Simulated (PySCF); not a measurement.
Method: PySCF with PBE-D3(BJ)/def2-TZVP // BP86-D3(BJ)/def2-SVP. Gas-phase values, no solvent. One relaxed conformer stands for a flexible species; it need not be the lowest. 

Reference species: [W(OH)6] (neutral, multiplicity 1).

```
Quantity                                 Value
-------------------------------------  -------
HOMO–LUMO gap                          3.65 eV
charge on the central atom (Mulliken)   1.24 e
```

Changed species: [W(OH)(CH3)5] (5 of 6 OH replaced by CH3; the reference has 0 of 6 OH replaced by CH3).

### Question
Give the shifts of the HOMO–LUMO gap and charge on the central atom (Mulliken).

### Answer
the HOMO–LUMO gap falls by 0.51 eV, to 3.14 eV; the charge on the central atom (Mulliken) falls by 0.25 e, to 0.99 e.
